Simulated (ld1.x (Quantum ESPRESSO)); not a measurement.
Building the PAW potential for Mo (PBE, scalar-relativistic).

ld1.x (Quantum ESPRESSO) 7.5 input, shortened:

```
&input
   title='Mo', zed=42., rel=1, dft='PBE', iswitch=3,
   config='[Kr] 4d4.5 5s0 5p0'
 /
 &inputp
   pseudotype=3, lpaw=.true., tm=.true., lloc=-2, rcloc=2.45,
   nlcc=.false.,
   which_augfun='BESSEL', rmatch_augfun=1.80
 /
6
5S  1  0   0.00   0.00  1.85  2.40  0.0
5S  1  0   0.00   0.65  1.85  2.40  0.0
4P  2  1   6.00   0.00  1.70  1.85  0.0
5P  3  1   0.00   0.00  1.70  1.85  0.0
4D  3  2   4.50   0.00  1.80  2.45  0.0
4D  3  2   0.00  -0.70  1.80  2.45  0.0
 &test
   configts(1)='4p6 4d4.5 5s0 5p0'
 /
```

All-electron outer shells of the reference configuration (PBE, scalar-relativistic, ld1.x):

```csv
shell,level (eV),outermost node (bohr),outermost maximum (bohr)
4s,-76.66,0.51,0.99
4p,-50.76,0.52,1.08
4d,-15.38,0.53,1.37
5s,-13.61,1.33,2.72
5p,-9.13,1.51,3.32
```

Q: Is the overlap operator S = 1 + Σ q|β⟩⟨β| positive definite (Bessel basis up to 400 Ry)?

A: No: its lowest eigenvalue is -0.020, in the s channel, so the generalised eigenproblem breaks down once the basis is large enough.

Its largest configuration-test error is -49 meV (4p6 4d3 5s0 5p0). 3 of 7 tests not solved or not reliable. Not counted: 4p6 4d5 5s1 5p0 (solver errors, printed error -2.8 eV); 4p6 4d4 5s2 5p0 (solver errors, printed error -12.4 eV); 4p6 4d4 5s1 5p1 (solver errors, printed error -7.9 eV).

The ghost test of this file was not conclusive. Its overlap operator is not positive definite in a basis up to 400 Ry (lowest eigenvalue s -0.02), so the file is unfit for use: the generalised eigenproblem breaks down once the basis is large enough, and its test numbers describe a broken file.

Timing: the run behind this took 2.8 s of wall time on one thread (processor not recorded).
